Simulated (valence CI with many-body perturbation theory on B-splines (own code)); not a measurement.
**Energy levels of Pa40+**

Computed by valence CI with perturbative core correlation (CI+MBPT): five valence electrons over a frozen Dirac-Fock core [Kr] 4d10, a basis of 7 s, 7 p, 7 d, 7 f, 4 g, 2 h functions for each j, with the one-electron correlation potential Σ1, the two-electron term Σ2, the three-electron term Σ3, Breit, model QED; selected CI, second order for the rest, scaled by the run's own slope (own B-spline code, finite nucleus).

The last digits are not significant, and no measured levels were compared; by estimate large intervals hold to a few tenths of a per cent, small ones and those within an open d or f shell to about a per cent. Among the levels kept, up to 950 cm⁻¹ of a level comes from second order outside the variational space, and about a tenth of that is noise between levels of different J, which matters for small intervals. Only levels of the ground parity were solved; by the run's estimate the other parity begins above the list, which can be wrong where configurations are misplaced.

Levels 46 to 90 of 194, with energies above the lowest level, (4f5/2^5) J=5/2. "Leading %" is the weight of the configuration and term that name the level; weights of strongly mixed levels are sums over their largest components and can fall short. In the jj column 3d3/2^4 stands for four electrons in 3d with j = 3/2.

```
No.  Configuration  Term     J  E (cm⁻¹)  Leading %      g  Second component               Leading jj
 46            4f⁵   ⁴I°  11/2    275700         36  1.043      18 % 4f⁵ ⁴H°   4f5/2^3 4f7/2^2 (60 %)
 47            4f⁵   ⁴F°   9/2    276600         28  1.046      18 % 4f⁵ ⁴I°   4f5/2^3 4f7/2^2 (75 %)
 48            4f⁵   ⁴F°   5/2    281060         34  1.192      33 % 4f⁵ ²D°   4f5/2^3 4f7/2^2 (90 %)
 49            4f⁵   ⁴G°   7/2    281340         30  1.110      17 % 4f⁵ ²F°   4f5/2^3 4f7/2^2 (63 %)
 50            4f⁵   ⁶H°  13/2    284620         28  1.064      24 % 4f⁵ ²I°   4f5/2^2 4f7/2^3 (55 %)
 51            4f⁵   ⁶H°  15/2    287650         31  1.082      24 % 4f⁵ ²K°   4f5/2^2 4f7/2^3 (75 %)
 52            4f⁵   ²K°  13/2    288410         24  1.064      21 % 4f⁵ ⁴H°   4f5/2^3 4f7/2^2 (75 %)
 53            4f⁵   ²H°  11/2    292690         28  1.055      22 % 4f⁵ ⁴I°   4f5/2^2 4f7/2^3 (52 %)
 54            4f⁵   ⁴D°   3/2    295060         43  1.192      15 % 4f⁵ ²P°   4f5/2^2 4f7/2^3 (51 %)
 55            4f⁵   ⁴G°   9/2    301650         31  1.052      20 % 4f⁵ ²H°   4f5/2^3 4f7/2^2 (56 %)
 56            4f⁵   ⁴P°   1/2    302780         62  1.696      26 % 4f⁵ ⁴D°   4f5/2^3 4f7/2^2 (75 %)
 57            4f⁵   ⁴G°   5/2    304230         45  0.836      29 % 4f⁵ ⁴F°   4f5/2^2 4f7/2^3 (86 %)
 58            4f⁵   ⁴K°  17/2    304520         54  1.087      30 % 4f⁵ ⁴M°   4f5/2^2 4f7/2^3 (89 %)
 59            4f⁵   ⁴H°   7/2    306560         27  1.062      16 % 4f⁵ ⁴F°   4f5/2^2 4f7/2^3 (57 %)
 60            4f⁵   ⁴M°  19/2    315260         56  1.041      29 % 4f⁵ ²M°   4f5/2^2 4f7/2^3 (94 %)
 61            4f⁵   ⁴H°   7/2    315570         22  1.133      22 % 4f⁵ ⁴F°   4f5/2^2 4f7/2^3 (52 %)
 62            4f⁵   ²G°   9/2    315600         30  1.078      25 % 4f⁵ ⁴H°   4f5/2^2 4f7/2^3 (75 %)
 63            4f⁵   ⁴K°  15/2    317910         53  1.053      24 % 4f⁵ ⁴L°   4f5/2^2 4f7/2^3 (94 %)
 64            4f⁵   ⁴G°  11/2    321170         20  1.106      17 % 4f⁵ ⁶F°   4f5/2^2 4f7/2^3 (48 %)
 65            4f⁵   ⁴I°   9/2    323000         22  1.062      19 % 4f⁵ ⁴F°   4f5/2^2 4f7/2^3 (72 %)
 66            4f⁵   ⁴H°  13/2    324680         33  1.066      25 % 4f⁵ ²K°   4f5/2^3 4f7/2^2 (55 %)
 67            4f⁵   ⁴M°  21/2    326280         51  1.045      49 % 4f⁵ ²O°   4f5/2^2 4f7/2^3 (91 %)
 68            4f⁵   ⁴L°  19/2    327030         53  1.065      38 % 4f⁵ ²N°   4f5/2^2 4f7/2^3 (97 %)
 69            4f⁵   ⁴P°   1/2    328840         57  1.513      29 % 4f⁵ ⁴D°   4f5/2^2 4f7/2^3 (72 %)
 70            4f⁵   ⁴D°   3/2    330540         28  1.089      24 % 4f⁵ ⁴F°   4f5/2^2 4f7/2^3 (56 %)
 71            4f⁵   ²M°  17/2    331950         38  1.039      25 % 4f⁵ ⁴L°   4f5/2^2 4f7/2^3 (69 %)
 72            4f⁵   ²F°   5/2    335590         24  1.017      21 % 4f⁵ ⁴D°   4f5/2^2 4f7/2^3 (71 %)
 73            4f⁵   ⁴D°   7/2    335610         28  1.136      17 % 4f⁵ ⁴F°   4f5/2^2 4f7/2^3 (51 %)
 74            4f⁵   ⁴G°   9/2    337050         29  1.056      22 % 4f⁵ ²H°   4f5/2^3 4f7/2^2 (61 %)
 75            4f⁵   ⁴H°  11/2    338320         30  1.075      26 % 4f⁵ ⁴G°   4f5/2^2 4f7/2^3 (75 %)
 76            4f⁵   ⁴P°   5/2    343910         21  1.316      20 % 4f⁵ ⁴F°   4f5/2^2 4f7/2^3 (62 %)
 77            4f⁵   ²K°  13/2    344290         42  1.058      29 % 4f⁵ ⁴H°   4f5/2^2 4f7/2^3 (70 %)
 78            4f⁵   ²L°  17/2    344760         46  1.049      27 % 4f⁵ ²M°   4f5/2^2 4f7/2^3 (50 %)
 79            4f⁵   ⁴H°   7/2    347890         37  0.960      31 % 4f⁵ ⁴F°   4f5/2^2 4f7/2^3 (73 %)
 80            4f⁵   ²H°  11/2    348290         21  1.066      19 % 4f⁵ ⁴G°   4f5/2^2 4f7/2^3 (70 %)
 81            4f⁵   ⁴I°  15/2    349110         41  1.085      28 % 4f⁵ ²L°   4f5/2^2 4f7/2^3 (59 %)
 82            4f⁵   ⁴G°   5/2    351490         27  1.112      25 % 4f⁵ ⁴D°   4f5/2^2 4f7/2^3 (75 %)
 83            4f⁵   ⁴F°   3/2    354110         27  1.309      19 % 4f⁵ ⁶P°   4f5/2^2 4f7/2^3 (65 %)
 84            4f⁵   ²H°  11/2    354150         37  1.084      20 % 4f⁵ ⁴G°   4f5/2^2 4f7/2^3 (62 %)
 85            4f⁵   ²I°  13/2    354800         28  1.095      27 % 4f⁵ ⁴H°   4f5/2^3 4f7/2^2 (50 %)
 86            4f⁵   ²O°  23/2    356470        100  1.038                    4f5/2^2 4f7/2^3 (100 %)
 87            4f⁵   ⁴K°  15/2    359700         30  1.052      29 % 4f⁵ ²L°   4f5/2^2 4f7/2^3 (63 %)
 88            4f⁵   ²G°   9/2    360710         28  1.095      26 % 4f⁵ ⁴F°   4f5/2^2 4f7/2^3 (60 %)
 89            4f⁵   ²G°   7/2    361380         50  0.987      22 % 4f⁵ ²F°   4f5/2^2 4f7/2^3 (84 %)
 90            4f⁵   ⁴H°  11/2    363940         32  1.069      27 % 4f⁵ ²I°   4f5/2^3 4f7/2^2 (64 %)
```

Where two levels of one J and parity lie close, their mixing, g and order are uncertain.

The calculation behind this took 6 min of wall time on one thread of Intel Xeon at 2.3 GHz. The host was shared, so the time is rough.
